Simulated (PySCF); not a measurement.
**Quadrupole couplings in SMILES [O+]#[C-]->[W](<-[C-]#[O+])(<-[C-]#[O+])(<-[C-]#[O+])(<-[C-]#[O+])<-[C-]#[O+], C6O6W**

Bonds: W1-C2 2.010 Å, W1-C4 2.010 Å, W1-C6 2.011 Å, W1-C8 2.010 Å, W1-C10 2.010 Å, W1-C12 2.010 Å, C2-O3 1.137 Å, C4-O5 1.137 Å, C6-O7 1.137 Å, C8-O9 1.137 Å, C10-O11 1.137 Å, C12-O13 1.137 Å.

Method: field gradients with picture change at PBE0/pcSseg-1 (x2c-TZVPall-2c with s functions decontracted on W), spin–orbit X2C-1e with SNSO screening, no solvent, Gaussian nuclear model, structure from GFN2-xTB; PySCF 2.14 with density-fitted X2C routines. The geometry comes from tight binding, so the shape of the complex may be an artefact.

Quadrupole moments (barn): 17O -0.02558.

Give Vzz, the asymmetry η and eQq/h.

## Answers


```
nucleus                atoms  Vzz (au)     η  eQq/h (MHz)
    17O  O3/O5/O7/O9/O11/O13    -0.279  0.00         1.68
```

Timing: the PySCF run behind this (13 atoms in its input) took 19 min (wall time) on one thread of Arm Neoverse V1, with a peak memory of 2.6 GiB. The host was shared with other jobs.
